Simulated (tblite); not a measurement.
Input of a run (GFN2-xTB geometry optimisation, gas phase (tblite 0.8.0)), started from a force field or distance geometry:
```
{"job": {"kind": "relax", "xc": "GFN2-xTB", "basis": "xTB"}, "charge": 1, "multiplicity": 2}
C     -1.375800    -0.823100    -0.333100
N     -0.492500     0.291900    -0.550200
C     -1.053000     1.403000     0.208100
Si     1.127900     0.041200     0.188300
N      2.132600    -1.122900    -0.690200
F      0.972900    -0.431800     1.801200
H     -2.411100    -0.452500    -0.592600
H     -1.168900    -1.672700    -0.981300
H     -1.441800    -1.098900     0.751100
H     -1.903000     1.045500     0.840400
H     -0.291100     1.852100     0.848700
H     -1.365300     2.165600    -0.526900
H      1.800000     1.349700     0.132900
H      3.004300    -0.695000    -1.106300
H      2.460400    -1.844100    -0.012100
```

Output (eV, eV/Å):
```
step      E/eV     max force
  0    -564.87066    2.860
  1    -565.23407    2.139
  2    -565.54228    1.336
  3    -565.61971    0.876
  4    -565.77046    1.058
  5    -565.83102    0.797
  6    -565.91872    0.624
  7    -565.96578    0.560
  8    -566.00643    0.704
  9    -566.03467    0.571
 10    -566.05911    0.449
 11    -566.07596    0.414
 12    -566.09473    0.453
 13    -566.11536    0.336
 14    -566.13205    0.315
 15    -566.14703    0.363
 16    -566.16023    0.382
 17    -566.17527    0.403
 18    -566.19106    0.416
 19    -566.20522    0.434
 20    -566.21697    0.354
 21    -566.22838    0.309
 22    -566.23702    0.293
 23    -566.24694    0.251
 24    -566.25459    0.207
 25    -566.25992    0.211
 26    -566.26508    0.219
 27    -566.27061    0.242
 28    -566.27617    0.177
 29    -566.28165    0.174
 30    -566.28691    0.197
 31    -566.29244    0.238
 32    -566.29700    0.206
 33    -566.29962    0.104
 34    -566.30105    0.107
 35    -566.30257    0.104
 36    -566.30477    0.143
 37    -566.30694    0.131
 38    -566.30849    0.088
 39    -566.30981    0.086
 40    -566.31167    0.109
 41    -566.31414    0.129
 42    -566.31649    0.121
 43    -566.31817    0.110
 44    -566.31953    0.117
 45    -566.32128    0.142
 46    -566.32371    0.136
 47    -566.32606    0.135
 48    -566.32750    0.083
 49    -566.32852    0.154
 50    -566.32970    0.126
 51    -566.33100    0.075
 52    -566.33164    0.092
 53    -566.33215    0.059
 54    -566.33252    0.050
 55    -566.33287    0.048
 56    -566.33330    0.054
 57    -566.33382    0.061
 58    -566.33439    0.060
 59    -566.33490    0.046
 60    -566.33532    0.056
 61    -566.33570    0.060
 62    -566.33611    0.046
 63    -566.33653    0.055
 64    -566.33685    0.054
 65    -566.33702    0.032
 66    -566.33714    0.035
 67    -566.33727    0.036
 68    -566.33758    0.055
 69    -566.33780    0.076
 70    -566.33808    0.061
 71    -566.33826    0.034
 72    -566.33840    0.043
 73    -566.33853    0.032
 74    -566.33868    0.052
 75    -566.33884    0.041
 76    -566.33897    0.025
 77    -566.33904    0.028
 78    -566.33909    0.028
 79    -566.33914    0.023
 80    -566.33919    0.020
 81    -566.33923    0.021
 82    -566.33928    0.018
 83    -566.33932    0.016
 84    -566.33937    0.018
 85    -566.33944    0.027
 86    -566.33957    0.039
 87    -566.33975    0.045
 88    -566.33998    0.040
 89    -566.34023    0.047
 90    -566.34059    0.057
 91    -566.34128    0.099
 92    -566.34258    0.163
 93    -566.34458    0.205
 94    -566.34815    0.185
 95    -566.35140    0.186
 96    -566.35084    0.176
 97    -566.35609    0.147
 98    -566.35766    0.119
 99    -566.35997    0.079
100    -566.36135    0.143
101    -566.36275    0.097
102    -566.36361    0.098
103    -566.36483    0.113
104    -566.36626    0.098
105    -566.36695    0.195
106    -566.36817    0.105
107    -566.36836    0.088
108    -566.36929    0.043
109    -566.36977    0.080
110    -566.37032    0.082
111    -566.37123    0.046
112    -566.37172    0.066
113    -566.37254    0.082
114    -566.37319    0.091
115    -566.37346    0.087
116    -566.37420    0.063
117    -566.37456    0.052
118    -566.37485    0.042
119    -566.37508    0.049
120    -566.37530    0.032
121    -566.37551    0.030
122    -566.37567    0.039
123    -566.37581    0.037
124    -566.37589    0.060
125    -566.37620    0.050
126    -566.37647    0.030
127    -566.37685    0.036
128    -566.37722    0.061
129    -566.37783    0.081
130    -566.37772    0.324
131    -566.37895    0.086
132    -566.37942    0.091
133    -566.38030    0.090
134    -566.38076    0.237
135    -566.38149    0.101
136    -566.38231    0.067
137    -566.38350    0.076
138    -566.38436    0.071
139    -566.38518    0.130
140    -566.38425    0.291
141    -566.38597    0.098
142    -566.38638    0.077
143    -566.38695    0.046
144    -566.38787    0.115
145    -566.38825    0.085
146    -566.38857    0.059
147    -566.38884    0.049
148    -566.38902    0.042
149    -566.38920    0.041
150    -566.38938    0.020
151    -566.38945    0.020
152    -566.38948    0.021
153    -566.38951    0.019
154    -566.38956    0.019
155    -566.38962    0.020
156    -566.38969    0.018
157    -566.38976    0.023
158    -566.38984    0.019
159    -566.38990    0.015
160    -566.38994    0.017
161    -566.38997    0.020
162    -566.39000    0.019
163    -566.39002    0.015
164    -566.39005    0.019
165    -566.39009    0.023
166    -566.39014    0.032
167    -566.39020    0.028
168    -566.39027    0.023
169    -566.39033    0.016
170    -566.39037    0.016
171    -566.39041    0.013
172    -566.39044    0.013
173    -566.39048    0.021
174    -566.39053    0.036
175    -566.39059    0.050
176    -566.39070    0.055
177    -566.39086    0.048
178    -566.39109    0.032
179    -566.39133    0.036
180    -566.39153    0.038
181    -566.39172    0.041
182    -566.39183    0.054
183    -566.39201    0.034
184    -566.39210    0.022
185    -566.39217    0.017
186    -566.39220    0.015
187    -566.39224    0.017
188    -566.39226    0.017
189    -566.39228    0.010
190    -566.39229    0.007
```

Task: Summarise the run.

Result: The energy falls by 146.8 kJ/mol over 190 L-BFGS steps, the largest force on an atom goes from 2.86 to 0.007 eV/Å, and the atoms move by 0.988 Å rms after alignment. The bond that changes most is Si4–F6 (ends: silicon bonded to F, 2 N and H; fluorine bonded to Si), which shortens by 0.098 Å. Bonds longer at the end by more than 0.005 Å: 2 of 14; shorter: 12. Among the angles that change most is C3–N2–Si4, from 103.8° to 121.3°. Among the dihedrals that turn most is C3–N2–Si4–H13, from -54° to 60°. The energy rose by more than 1e-5 eV at steps 96, 130 and 140. The first step brought 24 % of the lowering.

Task: What are the final bond lengths?

Result: C1–N2 1.408 Å, N2–C3 1.408 Å, N2–Si4 1.808 Å, Si4–N5 1.699 Å, Si4–F6 1.590 Å, C1–H7 1.089 Å, C1–H8 1.098 Å, C1–H9 1.098 Å, C3–H10 1.098 Å, C3–H11 1.087 Å, C3–H12 1.098 Å, Si4–H13 1.441 Å, N5–H14 1.007 Å, N5–H15 1.010 Å. Numbering counts from 1 in the input's order; the species is `C[N+](C)[Si@H](N)F` [radical].

Hardware: one thread, Arm Neoverse V2 (aarch64), on a shared host. Cost: 1.0 s of wall time.

Its GFN2-xTB frequencies are all real (lowest 38 cm⁻¹).

One conformer stands for the species.

The numbers are calculated, not measured.
